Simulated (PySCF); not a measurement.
disiloxane (H6OSi2), SMILES [SiH3]O[SiH3]. Heavy atoms are numbered as in [SiH3:1][O:2][SiH3:3]. Hydrogens are named by the atom that carries them.

The structure is a stationary point at PBE0-D3(BJ)/def2-SVP.

The numbers are results of PBE/def2-TZVPD (PySCF), not measurements.

Mulliken values depend strongly on the basis, most of all with diffuse functions as here. ESP charges are fitted to the potential on shells at 1.4 to 2.0 van der Waals radii. Atomic charges (e), one atom of each kind:

```tsv
atom	ESP fit	meta-Löwdin	Mulliken	IAO
Si1 (SiH3)	0.31	0.70	0.13	0.82
O2	-0.26	-0.79	-0.09	-0.85
H on Si1	-0.06	-0.09	-0.03	-0.12
```
